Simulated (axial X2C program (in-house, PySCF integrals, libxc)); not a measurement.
**How the levels of ICfI (f9 s1 orbitals) move with the bond length**

Calculated with an axial X2C code built on PySCF integrals: two-component X2C with atomic mean-field Coulomb and Gaunt terms, basis I dyall-v3z, Cf dyall-v3z (cores contracted in-house). Orbitals come from Hartree–Fock averaged over the configuration Cf f9 s1; CI then distributes these electrons over the f, s shells of Cf.

At I–Cf–I held linear, both bonds 2.944 Å:

```csv
Ω,energy (cm⁻¹),g∥,configuration
8,0,21.53,100% f9 s1
7,668,18.59,100% f9 s1
6,1251,15.75,100% f9 s1
5,1689,13.08,100% f9 s1
4,1948,10.53,100% f9 s1
0,2036,0.00,100% f9 s1
1,2046,2.72,100% f9 s1
3,2051,8.00,100% f9 s1
2,2064,5.40,100% f9 s1
7,3902,17.92,100% f9 s1
6,4333,15.27,100% f9 s1
5,4646,12.64,100% f9 s1
4,4877,10.06,100% f9 s1
3,5070,7.52,100% f9 s1
```

g∥ is the magnitude of 2⟨Lz + ge Sz⟩ for the +Ω component. The lowest 14 levels at most are listed.

At I–Cf–I held linear, both bonds 2.738 Å:

```csv
Ω,energy (cm⁻¹),g∥,configuration
8,0,21.53,100% f9 s1
7,692,18.57,100% f9 s1
6,1303,15.72,100% f9 s1
5,1759,13.06,100% f9 s1
4,2015,10.54,100% f9 s1
0,2019,0.00,100% f9 s1
1,2037,2.74,100% f9 s1
2,2077,5.43,100% f9 s1
3,2094,8.03,100% f9 s1
7,4015,17.94,100% f9 s1
6,4454,15.28,100% f9 s1
5,4745,12.65,100% f9 s1
4,4952,10.06,100% f9 s1
3,5133,7.51,100% f9 s1
```

The lowest level lies 3550 cm⁻¹ above the lowest at the first distance.

(1) How does the gap from the lowest to the fifth level change between the two distances?

There is no dynamic correlation: spin–orbit spacings and, for f shells, spacings inside one term are the most reliable numbers, splittings between terms come out too wide, and energies between configurations are not reliable, so the lowest level need not be the ground state of the molecule. At most 4 roots were kept for each Ω > 0 (twice that for Ω = 0) within 2.2 eV of the lowest, so higher up levels can be missing between those listed; levels with Ω > 0 are doubly degenerate and listed once, Ω = 0 levels singly. The molecule was held linear; bending was not examined.

## Answers

(1) From 1948 to 2015 cm⁻¹, a factor of 1.03.

Of two timed runs behind this (inputs of 3 atoms), the shorter took 16 s of wall time and the longer 28 s, on one thread of Arm Neoverse V1. The hosts were shared with other jobs, which can slow a run.
